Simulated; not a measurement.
Exchange energies: the exact (Fock) value of the Kohn-Sham orbitals and density-functional approximations, as 100 (|E| - |E exact|)/|E exact|, negative where the magnitude is too small. Species: H 1s1; Sn4+ [Kr] 4d10; Og [Rn] 5f14 6d10 7s2 7p6. Method: non-relativistic Kohn-Sham, PBE, spin-polarised, spherical densities, point nucleus; computed with a radial shooting solver on a logarithmic mesh with Libxc functionals. Every spin shell is full or empty, so the densities are truly spherical. Functionals are evaluated on that one density, not self-consistently.

functional               H      Sn4+        Og
exact (hartree)  -0.306825  -157.791  -645.760
LDA                 -14.03     -4.92     -3.22
revPBE               -0.18     -0.33     -0.30
PW91                 -1.35     -0.06     0.00
PW86                 +0.14     -0.25     -0.54
WC                   -3.67     -0.92     -0.56
AM05                -10.80     -4.57     -3.09
revTPSS              +0.20     -0.95     -0.90
Tao-Mo               +0.31     -0.85     -0.85

Run times: 3 timed runs behind this took 0.11 to 0.56 s of wall time each, on one thread (processor not recorded).
